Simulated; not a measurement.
Consider the formal exchange of groups at the Si–I bond: `F[SiH](Cl)I` + `FCC1CO1` → `FC[SiH](F)Cl` + `IC1CO1`.

Calculated with an electronic-structure code (gas phase, PBE0-D4/def2-TZVP geometries, no zero-point term in ΔE). CCSD(T)/CBS adds triple-zeta CCSD(T) − MP2 to the extrapolated MP2 energy (def2 sets, frozen cores). Elements past krypton have def2 core potentials. For I outer-core shells are correlated without core-valence functions, which leaves a few kJ/mol of doubt a bond. Each species was taken in one conformer, which may not be the lowest.

| level | ΔE (kJ/mol) |
| --- | --- |
| CCSD(T)/def2-TZVPP | 118.7 |
| CCSD/CBS(def2) | 125.7 |

**Question.** What does CCSD(T)/CBS give? (An estimate is asked.)

**Answer.** The program gave: +122.5 kJ/mol. The listed levels differ from it by -3.8, 3.2 kJ/mol.

Largest T1 diagnostic among the species: 0.011.

From PBE to PBE0 (25 % exact exchange), in def2-TZVPP and without D4, ΔE moves by +10.7 kJ/mol. In def2-TZVPP, CCSD(T) changes the Hartree–Fock value by −17.9 kJ/mol (the triples alone add −3.1 kJ/mol) and MP2 changes it by −13.5 kJ/mol.

CCSD(T)/CBS has its own doubt, a few kJ/mol and more with outer-core shells, so smaller differences from it don't rank the levels.

Wall-clock times of runs on species here (5 to 10 atoms): PBE0-D4/def2-TZVPP single point (4 runs), 2.4 to 9.5 s each; PBE0-D4/def2-TZVP vibrational analysis (3 runs), 96 s to 4.1 min each. They ran on 2 to 4 threads of Arm Neoverse V1 or Intel Xeon at 2.5 GHz (where recorded). Some hosts were shared, and the program was a development build.
